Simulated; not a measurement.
Reaction (redistribution): `CN(C)BS` + `F[CH]1[NH][AlH]1` → `BN(C)C` + `F[C]1(S)[NH][AlH]1`

Isolated molecules relaxed with PBE0-D4/def2-TZVP; ΔE leaves out vibrations. CBS: MP2 limit from def2 TZ/QZ plus the TZ coupled-cluster correction, frozen cores. DFT in def2-TZVPP. One conformer a species, not always the lowest.

```tsv
level	ΔE (kJ/mol)
BLYP-D4	86.2
LC-ωPBE	92.7
```

Problem. What does CCSD(T)/CBS give? (Best estimate.)

Solution. Computed: +89.6 kJ/mol. The listed levels differ from it by -3.4, 3.1 kJ/mol.

Largest T1 diagnostic among the species: 0.015.

At CCSD(T), def2-SVP lies +4.9 kJ/mol from the extrapolated value and def2-TZVPP +2.7 kJ/mol. From BLYP to BHLYP (50 % exact exchange), in def2-TZVPP and without D4, ΔE moves by +5.3 kJ/mol. Leaving LDA and LC-ωPBE aside and taking each functional with its dispersion term where it has one, the values, not all of them listed here, spread over 8.1 kJ/mol, from BLYP-D4 to B97M-V.

CCSD(T)/CBS has its own doubt, a few kJ/mol and more with outer-core shells, so smaller differences from it don't rank the levels.

Wall times of runs on species here (7 to 13 atoms): BLYP-D4/def2-TZVPP single point (4 runs), 1.9 to 4.9 s each; PBE0-D4/def2-TZVP vibrational analysis (4 runs), 94 s to 5 min each. They ran on 2 to 4 threads of various Arm Neoverse and Intel Xeon processors (where recorded). Some hosts were shared, so the times are rough. The program was a development build.
